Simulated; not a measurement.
Reactions of `[CH3][AlH][O][SiH2]O`.

Isolated molecules relaxed with PBE0-D4/def2-TZVP; ΔE leaves out vibrations. CCSD(T)/CBS is the MP2 limit (def2-TZVPP, def2-QZVPP) plus CCSD(T) − MP2 in def2-TZVPP, frozen cores. This one scheme is used for every species. DFT in def2-TZVPP. Elements past krypton have def2 core potentials. For Br, Sn, Te outer-core shells are correlated without core-valence functions, which leaves a few kJ/mol of doubt a bond. Scalar relativity is left out up to krypton. Each species was taken in one conformer, which may not be the lowest.

| reaction | CCSD/CBS(def2) (kJ/mol) | PBE0-D4 (kJ/mol) |
| --- | --- | --- |
| `[CH3][AlH][O][SiH2]O` + `F[SiH2][SiH2]Cl` → `[CH3][AlH][SiH2]F` + `O[SiH2]O[SiH2]Cl` | 43 | 42 |
| `[CH3][AlH][O][SiH2]O` + `[SiH3][SiH2]S` → `O[SiH2]S[SiH2][SiH3]` + `[CH3][AlH][OH]` | 64 | 48 |
| `[CH3][AlH][O][SiH2]O` + H₂ → `O[SiH2][O][AlH2]` + CH₄ | -24 | -21 |
| `[CH3][AlH][O][SiH2]O` + `FCBr` → `O[SiH2]C(F)Br` + `[CH3][AlH][OH]` | 150 | 141 |
| `[CH3][AlH][O][SiH2]O` + H₂Te → `[CH3][AlH][TeH]` + `O[SiH2]O` | 39 | 28 |
| `[CH3][AlH][O][SiH2]O` → `[CH3][Al]([OH])[SiH2]O` | 151 | 129 |
| `[CH3][AlH][O][SiH2]O` + `C#[C][SnH2][Cl]` → `O[SiH2][SnH2][Cl]` + `C#C[O][AlH][CH3]` | 210 | 166 |
| `[CH3][AlH][O][SiH2]O` + `NC([SiH3])=S` → `NC(=S)[SiH2]O` + `[CH3][AlH][O][SiH3]` | 10 | 10 |
| `[CH3][AlH][O][SiH2]O` + CH₄ → `[CH3][AlH][O][SiH2]C` + H₂O | 113 | 106 |
| `[CH3][AlH][O][SiH2]O` + SiH₄ → `[CH3][AlH][O][SiH2][SiH3]` + H₂O | 119 | 101 |

Give the CCSD(T)/CBS values in the same order. (Best estimate.)

The program gave: 43, 58, -20, 146, 36, 147, 207, 11, 111, 116 kJ/mol.

Largest T1 diagnostic: 0.018, for `NC([SiH3])=S`.

Wall-clock times of runs on species here (2 to 14 atoms): PBE0-D4/def2-TZVPP single point (26 runs), 0.05 to 8.5 s each; MP2/def2-QZVPP single point (19 runs), 4.9 to 41 s each; PBE0-D4/def2-TZVP relaxation (26 runs), 0.15 s to 2.5 min each; PBE0-D4/def2-TZVP vibrational analysis (17 runs), 0.15 s to 3.7 min each. They ran on 2 to 4 threads of various AMD EPYC, Arm Neoverse and Intel Xeon processors (where recorded). Some hosts were shared, so the times are rough. The program was a development build.
